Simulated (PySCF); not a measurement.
# Two probes of the same atoms: core binding energy and nuclear shielding

Species: Si(vinyl)2(OEt)2, C8H16O2Si.
Geometry (PBE0-D3(BJ)/def2-SVP, Å), atoms numbered from 1 in this order:
```xyz
27
C8H16O2Si angstrom
Si     0.3064   -0.2148    0.4214
C      0.2615   -0.5899    2.2399
C     -0.3780   -1.6565    2.7337
H      0.7645    0.0891    2.9417
H     -0.8949   -2.3586    2.0706
H     -0.4166   -1.8712    3.8079
C      2.0584   -0.1184   -0.2125
C      3.1252   -0.4616    0.5197
H      2.2317    0.2444   -1.2354
H      3.0213   -0.8317    1.5465
H      4.1492   -0.3988    0.1332
O     -0.4542    1.2154    0.0270
C      0.0057    2.5054    0.3376
C     -0.6765    3.5172   -0.5541
H     -0.2078    2.7365    1.3990
H      1.1050    2.5718    0.2148
H     -0.3567    4.5399   -0.3031
H     -0.4366    3.3252   -1.6108
H     -1.7685    3.4534   -0.4365
O     -0.5777   -1.4063   -0.3113
C     -0.9366   -1.4299   -1.6731
C     -1.9766   -2.5017   -1.8997
H     -1.3298   -0.4431   -1.9781
H     -0.0437   -1.6314   -2.2957
H     -2.2615   -2.5518   -2.9615
H     -1.5874   -3.4853   -1.5959
H     -2.8785   -2.2930   -1.3051
```

Binding energies: delta-SCF UKS SCAN, pcX-2 on the ionised atom, pcseg-1 elsewhere, spin-free X2C in PySCF. Shieldings: GIAO PBE0/pcSseg-1, non-relativistic, same geometry.

```
atom  isotropic shielding (ppm)
  C2                       48.1
  C3                       35.3
 C13                      125.4
 C14                      164.3
```

Question: What are the C 1s binding energies of these atoms?

Answer: 
```csv
atom,environment,C 1s (eV),isotropic shielding (ppm)
C2,"carbon bonded to C, Si and H",289.84,48.1
C3,carbon bonded to C and 2 H,290.26,35.3
C14,carbon bonded to C and 3 H,290.53,164.3
C13,"carbon bonded to C, O and 2 H",292.01,125.4
```

Question: Among the listed atoms, is the one with the highest binding energy also the least shielded?

Answer: No. The highest binding energy is at C13 (292.01 eV, shielding 125.4 ppm), the lowest shielding at C3 (35.3 ppm, 290.26 eV).

By binding energy: C2 < C3 < C14 < C13. By shielding: C3 < C2 < C13 < C14.

Of atoms equivalent by bonding only the ionised one is listed; its partners' own values can differ in this conformer. The structure is a single PBE0-D3(BJ)/def2-SVP conformer in the gas phase; no vibrational or solvent corrections.

Timing: of two timed runs behind this (inputs of 27 atoms), the shorter took 38 s of wall time and the longer 73 s, on 2 threads of AMD EPYC 9R45. For example: PBE0/pcSseg-1 NMR shielding, 38 s. The hosts were shared with other jobs, which can slow a run.
